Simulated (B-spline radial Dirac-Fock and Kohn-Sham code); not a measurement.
The free radium atom: differential elastic cross section for electrons at 205 eV

Calculated with a radial B-spline solver, using relativistic (Dirac) partial waves in the static field of the Dirac-Fock atom with Furness-McCarthy exchange, without polarisation or absorption potentials. Below a few hundred eV the neglected polarisation potential matters, most of all at small angles.

The run's input, task.json:

```json
{"items": [{
  "Z": 88,
  "q": 0,
  "cfg": [[1, 0, 2], [2, 0, 2], [2, 1, 6], [3, 0, 2], [3, 1, 6], [3, 2, 10], [4, 0, 2], [4, 1, 6], [4, 2, 10], [4, 3, 14], [5, 0, 2], [5, 1, 6], [5, 2, 10], [6, 0, 2], [6, 1, 6], [7, 0, 2]],
  "A": 226,
  "rrms": 5.7211,
  "do": "elastic",
  "energies": [[205.0, 0]],
  "theta": [0, 10, 20, 30, 40, 50, 60, 70, 80, 90, 100, 110, 120, 130, 140, 150, 160, 170, 180]
}]}
```

Command: `python xray2_run.py task.json out`

```
θ (°)  dσ/dΩ (Å²/sr)  Sherman function
    0           71.5             0.000
   10           12.0            -0.007
   20           4.02             0.023
   30           1.90             0.070
   40          0.357             0.116
   50          0.253            -0.216
   60          0.539            -0.140
   70          0.426            -0.085
   80          0.162             0.047
   90         0.0615             0.362
  100         0.0512             0.213
  110         0.0334            -0.212
  120         0.0647            -0.271
  130          0.130            -0.133
  140          0.108            -0.097
  150         0.0155            -0.155
  160         0.0321             0.081
  170          0.196             0.015
  180          0.299             0.000
```

The total elastic cross section is 8.40 Å², the first transport cross section 1.80 Å² and the second, weighted with (3/2) sin²θ, 2.96 Å². The mean deflection is ⟨1 − cos θ⟩ = 0.214, and 5.1 % of the collisions scatter beyond 90°.

On this grid of angles the cross section has minima near 50°, 110°, 150°, from interference among the few low partial waves with large phase shifts.

Phase shifts modulo π (rad) for κ = −1 to −5: 1.478, -0.953, -0.426, -0.372, -0.682.
